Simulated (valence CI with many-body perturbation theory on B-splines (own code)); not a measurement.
# Mt XXXIX: calculated level list

Method: valence CI with perturbative core correlation (CI+MBPT): three valence electrons over a frozen Dirac-Fock core [Xe] 4f14, radial functions for each j: 9 s, 9 p, 10 d, 8 f, 5 g, 3 h, 1 i, with the one-electron correlation potential Σ1, the two-electron term Σ2, the three-electron term Σ3, Breit, model QED; selected CI, second order for the rest (own B-spline code, finite nucleus).

No measured spectrum was set against this ion. As an estimate, large intervals hold to a few tenths of a per cent, small ones and those within an open d or f shell to about a per cent. Only levels of the ground parity were solved; by the run's estimate the other parity begins above the list, which can be wrong where configurations are misplaced.

Levels 1 to 19 of 19, with energies above the lowest level, (5d3/2^3) J=3/2. "Leading %" is the weight of the configuration and term that name the level; weights of strongly mixed levels are sums over their largest components and can fall short. In the jj column 3d3/2^4 stands for four electrons in 3d with j = 3/2.

| No. | Configuration | Term | J | E (cm⁻¹) | Leading % | Leading jj | Second component |
| --- | --- | --- | --- | --- | --- | --- | --- |
| 1 | 5d3 | 2D | 3/2 | 0 | 42 | 5d3/2^3 (99 %) | 40 % 5d3 4F |
| 2 | 5d3 | 4F | 5/2 | 254450 | 79 | 5d3/2^2 5d5/2 (100 %) | 18 % 5d3 2D |
| 3 | 5d3 | 4P | 3/2 | 267440 | 38 | 5d3/2^2 5d5/2 (99 %) | 34 % 5d3 4F |
| 4 | 5d3 | 2H | 9/2 | 281240 | 49 | 5d3/2^2 5d5/2 (100 %) | 40 % 5d3 2G |
| 5 | 5d3 | 4P | 1/2 | 281360 | 56 | 5d3/2^2 5d5/2 (100 %) | 44 % 5d3 2P |
| 6 | 5d3 | 2G | 7/2 | 281600 | 50 | 5d3/2^2 5d5/2 (99 %) | 27 % 5d3 4F |
| 7 | 5d3 | 2D | 5/2 | 339810 | 50 | 5d3/2^2 5d5/2 (98 %) | 26 % 5d3 4P |
| 8 | 5d3 | 4F | 7/2 | 531040 | 71 | 5d3/2 5d5/2^2 (99 %) | 26 % 5d3 2G |
| 9 | 5d3 | 4F | 9/2 | 544730 | 48 | 5d3/2 5d5/2^2 (99 %) | 40 % 5d3 2H |
| 10 | 5d3 | 4P | 3/2 | 554020 | 40 | 5d3/2 5d5/2^2 (100 %) | 36 % 5d3 2D |
| 11 | 5d3 | 2P | 1/2 | 561440 | 56 | 5d3/2 5d5/2^2 (100 %) | 44 % 5d3 4P |
| 12 | 5d3 | 4P | 5/2 | 562390 | 48 | 5d3/2 5d5/2^2 (99 %) | 30 % 5d3 2D |
| 13 | 5d3 | 2H | 11/2 | 568330 | 100 | 5d3/2 5d5/2^2 (100 %) |  |
| 14 | 5d3 | 2F | 7/2 | 587700 | 75 | 5d3/2 5d5/2^2 (99 %) | 23 % 5d3 2G |
| 15 | 5d3 | 2D | 5/2 | 587740 | 44 | 5d3/2 5d5/2^2 (99 %) | 43 % 5d3 2F |
| 16 | 5d3 | 2D | 3/2 | 637410 | 84 | 5d3/2 5d5/2^2 (99 %) | 12 % 5d3 2P |
| 17 | 5d3 | 2G | 9/2 | 821130 | 48 | 5d5/2^3 (99 %) | 41 % 5d3 4F |
| 18 | 5d3 | 2P | 3/2 | 851510 | 45 | 5d5/2^3 (99 %) | 37 % 5d3 2D |
| 19 | 5d3 | 2D | 5/2 | 876730 | 58 | 5d5/2^3 (99 %) | 21 % 5d3 2F |

The ionisation energy to 5d2 3F_2 of the next ion comes out as 1354 eV (NIST: 1352 ± 4 eV (theoretical)). All 19 levels together are meant to be complete up to 911800 cm⁻¹.

Cost: the run behind this took 80 s (wall time) on one thread of Intel Xeon Platinum 8488C (Sapphire Rapids). The host was shared, so the time is rough.
